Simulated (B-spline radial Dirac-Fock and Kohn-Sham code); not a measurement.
Method: Dirac-Fock (average of configuration) total-energy differences with a finite nucleus, the Breit interaction including its frequency dependence, and self-energy and vacuum-polarisation corrections. Computed with a radial finite-basis atomic code. Correlation and solid-state effects are left out.

Question: Identify the element and charge state from the binding energies below (tabulated ground configuration; the least bound level is included).

```tsv
level	binding energy (eV)
1s	42031.6
2s	8094.6
2p3/2	7270.6
3s	2796.1
3p1/2	2638.9
3p3/2	2539.7
3d	2289.6
```

Answer: Ce³⁴⁺: Z = 58 with 24 electrons, [Ar] 3d6. The hydrogen-like estimate √(E/Ry) = 55.6 for the K level lies 2.4 below Z (screening lowers it, relativity raises it); the outermost level, at 2289.6 eV, fixes the charge.

Question: An atom or ion in its tabulated ground configuration has these computed binding energies (the last is its least bound level). Which is it?

| level | binding energy (eV) |
| --- | --- |
| L1 | 1761.4 |
| L2 | 1578.4 |
| L3 | 1537.4 |
| M1 | 333.0 |
| M3 | 263.7 |
| M4 | 154.1 |
| M5 | 153.2 |

Answer: Se⁶⁺: Z = 34 with 28 electrons, [Ar] 3d10.

Question: Identify the element and charge state from the binding energies below (tabulated ground configuration; the least bound level is included).

```
level  binding energy (eV)
   L2               8963.7
   L3               8172.9
   N1                784.6
   N2                701.5
   N3                661.7
   N5                514.8
 N6,7                354.0
```

Answer: Dy¹⁶⁺: Z = 66 with 50 electrons, [Kr] 4d10 4f4.

Question: Identify the element and charge state from the binding energies below (tabulated ground configuration; the least bound level is included).

```
level  binding energy (eV)
   L2              20505.7
   M2               7160.6
   M3               6508.2
   M4               6026.7
   M5               5890.4
   N1               3632.4
 N2,3               3363.2
```

Answer: Rn⁵⁵⁺: Z = 86 with 31 electrons, [Ar] 3d10 4s2 4p1.
